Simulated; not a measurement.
All-electron atom: Ds in [Hg] 5f14 6p5 6d9 7s1 7p1 (a chosen configuration; the ground configuration is not known). All-electron calculation, Dirac Kohn-Sham, BP86, spin-unpolarised, spherical densities, finite nucleus; open shells fill j = l - 1/2 first; Fermi nuclear charge, rms radius 6.05 fm (estimated from 0.836 A^(1/3) + 0.57 fm). Program: a radial shooting solver on a logarithmic mesh with Libxc functionals.

Normalised radial functions P(r) = r R(r) (large component), r in bohr:

```
   r/bohr * 6d3/2, o 7s1/2, + 7p3/2 (the largest magnitude, 0.854, reaches the edge; | marks zero, & curves that meet)
 0.002062                             & o
 0.003386                             & o
 0.005604                             & o
 0.009203                             *&
  0.01523                            o|&
  0.02522                          o  |+*
  0.04141                            o|+   *
  0.06855                            +|   o  *
   0.1126                            +|&
   0.1863                    *  o     | +
    0.306                             &   o
   0.5065                         +   | o          *
   0.8384                  o *        |    +
    1.377  *                          |  +      o
    2.279           *       +         |                      o
    3.743             +          *    |           o
    6.195                  +         *| o
    10.17                         +   &
    16.84                            +&
```

6d3/2: eigenvalue -10.159 eV, 3 radial nodes at r = 0.118, 0.303, 0.719 bohr, <r> = 1.76 bohr, 90 % of the charge inside 2.67 bohr. 7s1/2: eigenvalue -9.711 eV, 6 radial nodes at r = 0.0106, 0.0464, 0.121, 0.260, 0.531, 1.15 bohr, <r> = 2.55 bohr, 90 % of the charge inside 3.75 bohr. 7p3/2 (empty): eigenvalue -1.215 eV, 5 radial nodes at r = 0.0497, 0.138, 0.306, 0.648, 1.56 bohr, <r> = 4.85 bohr, 90 % of the charge inside 7.61 bohr.

The calculation behind this took 0.23 s (wall time) on one thread of Arm Neoverse V2. The host was shared, so the time is rough.
